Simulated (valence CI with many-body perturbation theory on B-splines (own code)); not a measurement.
**Ds95+: electric-dipole lines**

Method: valence CI with perturbative core correlation (CI+MBPT): five valence electrons over a frozen Dirac-Fock core [Ne], a basis of 11 s, 11 p, 10 d, 8 f, 5 g, 2 h functions for each j, with the one-electron correlation potential Σ1 (screened to all orders), the two-electron term Σ2, the three-electron term Σ3, Breit, model QED; selected single and double excitations, second order for the rest, scaled by the run's own slope (own B-spline code, finite nucleus).

No measured spectrum was set against this ion. As an estimate, large intervals hold to a few tenths of a per cent, small ones and those within an open d or f shell to about a per cent. Among the levels kept, up to 3900 cm⁻¹ of a level comes from second order outside the variational space, and about a tenth of that is noise between levels of different J, which matters for small intervals.

Lines 1 to 50 of 567 in falling wavelength, among levels below 505.42 Ry, chosen from the strongest by gf and those to the six lowest levels. Wavelengths and rates use the calculated energies. Electric multipoles are in the length gauge, E1 and E2 with the static RPA response of the core. Weak lines are less certain than strong ones. Lines between different terms over intervals too small for the method are left out, as are lines whose strength nearly cancels. The highest levels of a list are the least certain.

Levels are named by their leading jj configuration (3d3/2^4 stands for four electrons in 3d with j = 3/2), which in mixed levels can hold well under half, so a name can repeat and another be missing. Letters in brackets count levels of one name in rising energy.

```
λ vac (nm)                               Upper                               Lower   A (s⁻¹)  S (a.u.) with core polarisation  S without
     8.758          (3s^2 3p1/2^2 4p1/2) J=1/2             (3s^2 3p1/2^2 4s) J=1/2  3.65e+10                         2.42e-02   2.43e-02
     4.575      (3s 3p1/2^2 3d3/2 3d5/2) J=9/2  (3s^2 3p1/2 3d3/2 3d5/2) J=7/2 [b]  2.57e+10                         1.22e-02   1.23e-02
     4.290      (3s 3p1/2 3p3/2^2 3d3/2) J=9/2          (3s^2 3p3/2^2 3d3/2) J=7/2  3.42e+10                         1.33e-02   1.35e-02
     3.944      (3s 3p1/2^2 3p3/2 3d5/2) J=9/2      (3s^2 3p1/2 3p3/2 3d5/2) J=9/2  3.21e+10                         9.73e-03   9.85e-03
     3.925     (3s 3p1/2 3p3/2^2 3d5/2) J=11/2          (3s^2 3p3/2^2 3d5/2) J=9/2  5.51e+10                         1.97e-02   2.00e-02
     3.898          (3s 3p1/2^2 3p3/2^2) J=5/2          (3s^2 3p1/2 3p3/2^2) J=5/2  2.65e+10                         4.66e-03   4.71e-03
     3.866  (3s 3p1/2 3p3/2^2 3d5/2) J=9/2 [b]          (3s^2 3p3/2^2 3d5/2) J=7/2  5.57e+10                         1.59e-02   1.61e-02
     3.843  (3s^2 3p1/2 3p3/2 3d3/2) J=3/2 [a]          (3s^2 3p1/2 3p3/2^2) J=1/2  6.20e+08                         6.94e-05   7.01e-05
     3.819  (3s 3p1/2 3p3/2^2 3d5/2) J=7/2 [e]      (3s^2 3p3/2^2 3d5/2) J=5/2 [b]  4.98e+10                         1.10e-02   1.11e-02
     3.794          (3s 3p1/2^2 3d5/2^2) J=9/2          (3s^2 3p1/2 3d5/2^2) J=9/2  4.73e+10                         1.27e-02   1.29e-02
     3.727      (3s 3p1/2^2 3p3/2 3d5/2) J=9/2  (3s^2 3p1/2 3p3/2 3d5/2) J=7/2 [a]  6.84e+10                         1.75e-02   1.77e-02
     3.712          (3s 3p1/2^2 3p3/2^2) J=5/2          (3s^2 3p1/2 3p3/2^2) J=3/2  5.04e+10                         7.63e-03   7.72e-03
     3.712          (3s 3p1/2^2 3d5/2^2) J=9/2          (3s^2 3p1/2 3d5/2^2) J=7/2  8.69e+10                         2.19e-02   2.22e-02
     3.689  (3s^2 3p1/2 3p3/2 3d3/2) J=1/2 [a]          (3s^2 3p1/2 3p3/2^2) J=1/2  3.53e+10                         1.75e-03   1.77e-03
     3.682          (3s 3p1/2^2 3d5/2^2) J=5/2          (3s^2 3p1/2 3d5/2^2) J=5/2  6.35e+10                         9.38e-03   9.49e-03
     3.655      (3s 3p1/2^2 3p3/2 3d3/2) J=7/2      (3s^2 3p1/2 3p3/2 3d3/2) J=7/2  4.79e+10                         9.24e-03   9.35e-03
     3.640      (3s 3p1/2^2 3p3/2 3d5/2) J=5/2  (3s^2 3p1/2 3p3/2 3d5/2) J=3/2 [a]  6.53e+10                         9.33e-03   9.44e-03
     3.640       (3p1/2^2 3p3/2 3d3/2^2) J=7/2  (3s 3p1/2 3p3/2 3d3/2^2) J=7/2 [b]  7.76e+10                         1.48e-02   1.49e-02
     3.639  (3s 3p1/2^2 3d3/2 3d5/2) J=7/2 [a]  (3s^2 3p1/2 3d3/2 3d5/2) J=7/2 [a]  6.01e+10                         1.14e-02   1.16e-02
     3.639          (3s 3p1/2^2 3d5/2^2) J=5/2          (3s^2 3p1/2 3d5/2^2) J=3/2  7.60e+10                         1.08e-02   1.10e-02
     3.618  (3s 3p1/2^2 3d3/2 3d5/2) J=7/2 [a]  (3s^2 3p1/2 3d3/2 3d5/2) J=5/2 [a]  5.86e+10                         1.10e-02   1.11e-02
     3.597  (3s 3p1/2 3p3/2^2 3d3/2) J=7/2 [c]          (3s^2 3p3/2^2 3d3/2) J=7/2  6.60e+10                         1.21e-02   1.23e-02
     3.595  (3s^2 3p1/2 3p3/2 3d3/2) J=1/2 [b]          (3s^2 3p1/2 3p3/2^2) J=1/2  7.58e+10                         3.48e-03   3.52e-03
     3.576  (3s^2 3p1/2 3p3/2 3d3/2) J=3/2 [b]          (3s^2 3p1/2 3p3/2^2) J=1/2  8.59e+09                         7.76e-04   7.82e-04
     3.559      (3s 3p1/2^2 3d3/2 3d5/2) J=9/2      (3s^2 3p1/2 3d3/2 3d5/2) J=9/2  6.09e+10                         1.36e-02   1.37e-02
     3.544  (3s^2 3p1/2 3p3/2 3d3/2) J=3/2 [a]          (3s^2 3p1/2 3p3/2^2) J=5/2  3.70e+10                         3.25e-03   3.29e-03
     3.496          (3s 3p1/2^2 3d3/2^2) J=3/2          (3s^2 3p1/2 3d3/2^2) J=5/2  1.22e+11                         1.03e-02   1.04e-02
     3.482  (3s 3p1/2 3p3/2^2 3d5/2) J=7/2 [b]          (3s^2 3p3/2^2 3d5/2) J=7/2  5.30e+10                         8.83e-03   8.93e-03
     3.458          (3s 3p1/2^2 3d5/2^2) J=3/2          (3s^2 3p1/2 3d5/2^2) J=5/2  1.19e+11                         9.74e-03   9.85e-03
     3.432  (3s^2 3p1/2 3p3/2 3d3/2) J=5/2 [a]          (3s^2 3p1/2 3p3/2^2) J=5/2  2.69e+10                         3.22e-03   3.25e-03
     3.406          (3s^2 3p1/2 3d3/2^2) J=5/2      (3s^2 3p1/2 3p3/2 3d3/2) J=7/2  9.06e+10                         1.06e-02   1.07e-02
     3.405  (3s 3p1/2^2 3d3/2 3d5/2) J=7/2 [b]      (3s^2 3p1/2 3d3/2 3d5/2) J=9/2  1.08e+11                         1.69e-02   1.71e-02
     3.400  (3s^2 3p1/2 3d3/2 3d5/2) J=5/2 [b]  (3s^2 3p1/2 3p3/2 3d5/2) J=7/2 [b]  9.71e+10                         1.13e-02   1.14e-02
     3.399          (3s 3p1/2^2 3d5/2^2) J=7/2          (3s^2 3p1/2 3d5/2^2) J=9/2  1.17e+11                         1.82e-02   1.84e-02
     3.398  (3s 3p1/2 3p3/2^2 3d5/2) J=9/2 [c]          (3s^2 3p3/2^2 3d5/2) J=9/2  7.01e+10                         1.36e-02   1.37e-02
     3.389  (3s^2 3p1/2 3p3/2 3d3/2) J=3/2 [a]          (3s^2 3p1/2 3p3/2^2) J=3/2  4.46e+10                         3.43e-03   3.47e-03
     3.366  (3s 3p1/2 3p3/2^2 3d5/2) J=7/2 [c]          (3s^2 3p3/2^2 3d5/2) J=9/2  7.31e+10                         1.10e-02   1.11e-02
     3.342       (3p1/2^2 3p3/2^2 3d3/2) J=5/2  (3s 3p1/2 3p3/2^2 3d3/2) J=7/2 [b]  7.98e+10                         8.83e-03   8.93e-03
     3.315  (3s^2 3p1/2 3p3/2 3d3/2) J=3/2 [b]          (3s^2 3p1/2 3p3/2^2) J=5/2  9.48e+10                         6.82e-03   6.89e-03
     3.297  (3s 3p1/2 3p3/2^2 3d3/2) J=5/2 [e]          (3s^2 3p3/2^2 3d3/2) J=7/2  9.70e+10                         1.03e-02   1.04e-02
     3.295  (3s 3p1/2^2 3p3/2 3d5/2) J=7/2 [b]      (3s^2 3p1/2 3p3/2 3d5/2) J=9/2  1.00e+11                         1.42e-02   1.43e-02
     3.287  (3s^2 3p1/2 3p3/2 3d3/2) J=5/2 [a]          (3s^2 3p1/2 3p3/2^2) J=3/2  2.34e+09                         2.46e-04   2.49e-04
     3.280       (3p1/2^2 3p3/2 3d3/2^2) J=7/2       (3p1/2^2 3p3/2^2 3d3/2) J=5/2  5.70e+10                         7.95e-03   8.03e-03
     3.274      (3s^2 3p1/2 3p3/2 3d3/2) J=7/2          (3s^2 3p1/2 3p3/2^2) J=5/2  7.68e+09                         1.06e-03   1.07e-03
     3.269  (3s^2 3p1/2 3p3/2 3d3/2) J=1/2 [a]          (3s^2 3p1/2 3p3/2^2) J=3/2  9.34e+08                         3.22e-05   3.25e-05
     3.253  (3s 3p1/2 3p3/2 3d3/2^2) J=5/2 [e]          (3s^2 3p3/2 3d3/2^2) J=7/2  8.47e+10                         8.64e-03   8.74e-03
     3.242       (3p1/2^2 3p3/2 3d3/2^2) J=5/2       (3p1/2^2 3p3/2^2 3d3/2) J=7/2  1.46e+11                         1.47e-02   1.49e-02
     3.208       (3p1/2^2 3p3/2^2 3d3/2) J=7/2      (3s 3p1/2 3p3/2^2 3d3/2) J=9/2  1.82e+11                         2.37e-02   2.40e-02
     3.207          (3s^2 3p1/2^2 3d3/2) J=3/2          (3s^2 3p1/2^2 3p3/2) J=3/2  3.25e+10                         2.12e-03   2.13e-03
     3.194  (3s^2 3p1/2 3p3/2 3d3/2) J=1/2 [b]          (3s^2 3p1/2 3p3/2^2) J=3/2  1.63e+10                         5.23e-04   5.28e-04
```

Timing: the run behind this took 2.6 min (wall time) on one thread of Arm Neoverse V2. The host was shared, so the time is rough.
